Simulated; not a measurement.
The numbers below are computed, except where a source is named.
All-electron atom: Md34+ in [Kr] 4d10 4f14 5s1.75 5p5 5d0.25 (fractional occupations, a model configuration). Level of theory: scalar-relativistic Kohn-Sham, r2SCAN, spin-polarised, spherical densities, finite nucleus; open shells are filled with parallel spins first (spin-orbit coupling, left out, can overturn this in heavy ions); meta-GGA in the generalised Kohn-Sham scheme; Fermi nuclear charge, rms radius 5.89 fm (estimated from 0.836 A^(1/3) + 0.57 fm) (a radial shooting solver on a logarithmic mesh with Libxc functionals).

Radial electron density D(r) = 4 pi r^2 rho(r):

```
   r/bohr * D(r) (the largest magnitude, 204, reaches the edge; | marks zero)
0.0008425 |       *
0.0009576 |        *
 0.001088 |          *
 0.001247 |            *
 0.001417 |              *
 0.001611 |                *
 0.001845 |                  *
 0.002097 |                     *
 0.002403 |                       *
 0.002731 |                          *
 0.003104 |                             *
 0.003556 |                                *
 0.004042 |                                  *
 0.004593 |                                    *
 0.005263 |                                      *
 0.005981 |                                       *
 0.006853 |                                        *
 0.007788 |                                        *
 0.008852 |                                       *
  0.01014 |                                     *
  0.01153 |                                    *
  0.01321 |                                   *
  0.01501 |                                  *
  0.01706 |                                   *
  0.01954 |                                     *
  0.02221 |                                         *
  0.02525 |                                             *
  0.02892 |                                                  *
  0.03287 |                                                     *
  0.03766 |                                                      *
   0.0428 |                                                    *
  0.04865 |                                                 *
  0.05574 |                                            *
  0.06335 |                                          *
    0.072 |                                           *
  0.08249 |                                               *
  0.09375 |                                                   *
   0.1074 |                                                     *
   0.1221 |                                                  *
   0.1387 |                                           *
    0.159 |                                    *
   0.1807 |                                 *
    0.207 |                                  *
   0.2352 |                                     *
   0.2674 |                                      *
   0.3063 |                                 *
   0.3482 |                         *
   0.3957 |                 *
   0.4533 |            *
   0.5152 |        *
   0.5903 |     *
   0.6709 |   *
   0.7625 | *
   0.8736 |*
   0.9929 *
    1.128 *
    1.293 *
    1.469 *
    1.684 *
```

D(r) has 4 maxima, at r = 0.00702, 0.0368, 0.105, 0.253 bohr, and minima at 0.0148, 0.0654, 0.184 bohr, inside which lie 1.81, 10.71, 30.29 electrons.

Time and hardware: the calculation behind this took 0.33 s (wall time) on one thread of Arm Neoverse N1. The host was shared, so the time is rough.
